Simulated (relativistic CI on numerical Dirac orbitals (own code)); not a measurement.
## Calculated levels, Ts43+

These numbers are calculated, not measured: Dirac-Coulomb-Breit CI, KLI orbitals optimised for each configuration, QED by a radiative potential, unscaled Slater integrals (own radial code, finite nucleus).

Configuration list (outside the closed core [Kr] 4d10 4f14): 5s2.5p6.5d6, 5s2.5p6.5d5.5f, 5s2.5p5.5d7, 5s2.5p4.5d8, 5s2.5p6.5d5.5g, 5s2.5p6.5d5.6s, 5s.5p6.5d7, 5s2.5p6.5d4.5f.6s, 5s2.5p6.5d4.6s2, 5s2.5p6.5d5.6p, 5p6.5d8, 5s2.5p6.5d5.6d, 5s2.5p6.5d5.7s, 5s.5p6.5d5.6s2, 5s.5p6.5d6.6s, 5p6.5d7.6s. Levels of other configurations are missing.

The lowest level is 5s2.5p6.5d6 3F_4, with 42 % of that term; Hund's rules for 5s2.5p6.5d6 give 5D with J = 4, of which the calculation keeps J, while another term leads.

```tsv
No.	Configuration	Term	J	E (cm⁻¹)	%	Next component (%)	jj configuration (%)
1	5s2.5p6.5d6	3F	4	0	42	24 5D	5d5/2^2 (99)
2	5s2.5p6.5d6	3P	2	20514	36	23 3D	5d5/2^2 (99)
3	5s2.5p6.5d6	3P	0	75623	59	31 1S	5d5/2^2 (98)
4	5s2.5p6.5d6	5D	3	388306	54	29 3F	5d3/2^3 5d5/2^3 (99)
5	5s2.5p6.5d6	5D	4	391587	47	23 3H	5d3/2^3 5d5/2^3 (99)
6	5s2.5p6.5d6	5D	1	400796	41	32 3P	5d3/2^3 5d5/2^3 (99)
7	5s2.5p6.5d6	3G	5	418071	63	37 3H	5d3/2^3 5d5/2^3 (100)
8	5s2.5p6.5d6	3H	6	421597	63	37 1I	5d3/2^3 5d5/2^3 (100)
9	5s2.5p6.5d6	3F	2	433890	46	27 3P	5d3/2^3 5d5/2^3 (99)
10	5s2.5p6.5d6	3D	3	439715	35	24 3G	5d3/2^3 5d5/2^3 (99)
11	5s2.5p6.5d6	3P	0	459821	54	39 1S	5d3/2^3 5d5/2^3 (97)
12	5s2.5p6.5d6	3P	1	476945	74	21 3D	5d3/2^3 5d5/2^3 (99)
13	5s2.5p6.5d6	1G	4	481860	49	25 3F	5d3/2^3 5d5/2^3 (99)
14	5s2.5p6.5d6	1D	2	482718	29	25 3P	5d3/2^3 5d5/2^3 (98)
15	5s2.5p6.5d6	3F	3	483392	58	37 1F	5d3/2^3 5d5/2^3 (100)
16	5s2.5p6.5d6	5D	2	792592	66	21 3P	5d3/2^2 5d5/2^4 (99)
17	5s2.5p6.5d6	5D	0	798347	67	31 1S	5d3/2^2 5d5/2^4 (99)
18	5s2.5p6.5d6	3H	4	812866	42	33 3F	5d3/2^2 5d5/2^4 (100)
19	5s2.5p6.5d6	5D	3	817810	37	19 3G	5d3/2^2 5d5/2^4 (99)
20	5s2.5p6.5d6	3H	5	828182	63	37 3G	5d3/2^2 5d5/2^4 (100)
21	5s2.5p6.5d6	1I	6	841259	63	37 3H	5d3/2^2 5d5/2^4 (100)
22	5s2.5p6.5d6	3D	1	843871	51	37 3P	5d3/2^2 5d5/2^4 (99)
23	5s2.5p6.5d6	3F	3	844197	44	34 3G	5d3/2^2 5d5/2^4 (99)
24	5s2.5p6.5d6	1G	4	856570	47	40 3G	5d3/2^2 5d5/2^4 (99)
25	5s2.5p6.5d6	3F	2	857927	35	31 3P	5d3/2^2 5d5/2^4 (99)
26	5s2.5p6.5d6	3F	2	890860	63	22 3P	5d3/2^2 5d5/2^4 (99)
27	5s2.5p6.5d6	3F	4	907964	62	34 1G	5d3/2^2 5d5/2^4 (99)
28	5s2.5p6.5d6	1D	2	950701	71	13 3P	5d3/2^2 5d5/2^4 (99)
29	5s2.5p6.5d6	1S	0	1001284	77	22 3P	5d3/2^2 5d5/2^4 (98)
30	5s2.5p6.5d6	3P	1	1218165	57	43 5D	5d3/2 5d5/2^5 (100)
31	5s2.5p6.5d6	1G	4	1258136	33	24 3F	5d3/2 5d5/2^5 (99)
32	5s2.5p6.5d6	3P	2	1270773	26	26 1D	5d3/2 5d5/2^5 (99)
33	5s2.5p6.5d6	3F	3	1277690	35	23 1F	5d3/2 5d5/2^5 (99)
34	5s2.5p6.5d6	3P	0	1663350	62	21 1S	5d5/2^6 (99)
35	5d5(2F).5f	3H°	4	1814917	20	19 3G°	5d5/2 5f5/2 (95)
36	5d5(2F).5f	3G°	3	1823637	19	18 3F°	5d5/2 5f5/2 (94)
37	5d5(2F).5f	3F°	2	1838219	25	17 3D°	5d5/2 5f5/2 (97)
38	5d5(2D).5f	3D°	1	1852280	23	22 5D°	5d5/2 5f5/2 (90)
39	5d5(2D).5f	3H°	5	1856056	19	17 3G°	5d5/2 5f5/2 (94)
40	5d5(2D).5f	3P°	0	1864381	44	38 5D°	5d5/2 5f5/2 (97)
41	5p5.5d7(4F)	5G°	6	1871621	56	35 3H°	5p3/2^3 5d5/2^3 (94)
42	5p5.5d7(2G)	3G°	5	1884530	40	31 5F°	5p3/2^3 5d5/2^3 (88)
43	5p5.5d7(2P)	3D°	3	1892775	45	16 3F°	5p3/2^3 5d5/2^3 (89)
44	5p5.5d7(2D)	3P°	0	1896812	58	33 1S°	5p3/2^3 5d5/2^3 (97)
45	5p5.5d7(2P)	3P°	2	1906091	22	18 3D°	5p3/2^3 5d5/2^3 (62)
```

Energies count from the lowest computed level; ° marks odd parity. Percentages are summed over parent terms; the parents shown are those of the largest component, closed shells are left out there. Filled j subshells are mostly left out of the jj labels.

The mean weight of the leading LS term, summed over parents, in these 45 levels is 47 %, and that of the leading jj configuration (from the same eigenvectors) 97 %, so jj coupling describes them better and the LS labels are nominal.

At this charge energies of transitions that change n are usually good to better than 1 %, and those within a shell (Δn = 0) to a few per cent.

LS names give the leading component of a level, which can be under half, so a name can repeat, a term be missing and a line seem to break the LS rules.

Timing: the run behind this took 3.8 s (wall time) on one thread (processor not recorded).
